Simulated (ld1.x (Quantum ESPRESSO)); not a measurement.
Pseudopotential generation for Fm: TM, PBE, scalar-relativistic.

```
Element                 : fermium
Generator               : ld1.x (Quantum ESPRESSO) 7.5
Type                    : norm-conserving Troullier–Martins (Kleinman–Bylander form)
Functional              : PBE
Relativity              : scalar-relativistic
Frozen core             : [Rn]
Valence charge          : 14
Reference configuration : 5f12 6d0 7s1 7p0 (charge +1)
Partial waves           : 7s (bound): rc 2.60 bohr; 6d (bound, empty): rc 3.35 bohr; 5f (bound): rc 0.90 bohr; 7p (bound, empty): rc 4.20 bohr
Local potential         : the p channel
Core correction         : Bessel-smoothed model core, default radius (core density twice the valence density)
```

- Cutoffs needed: 260 Ry and over 300 Ry (the cutoffs (Ry, on a coarse ladder) from which the occupation-weighted sum of valence levels, in a spherical-Bessel basis at the reference potential, stays within 10 and 1 mRy of its value at 400 Ry)
- Ghost test: no extra level below or beside the all-electron valence levels (s, d, f, p tested) (spherical-Bessel basis up to 400 Ry, 20 bohr box)
- Configuration tests: 1 of 7 tests not solved or not reliable; not counted: 5f10 6d0 7s0 7p0 (solver errors, printed error -6.5 eV)

Timing: the run behind this took 6.2 s of wall time on one thread (processor not recorded).
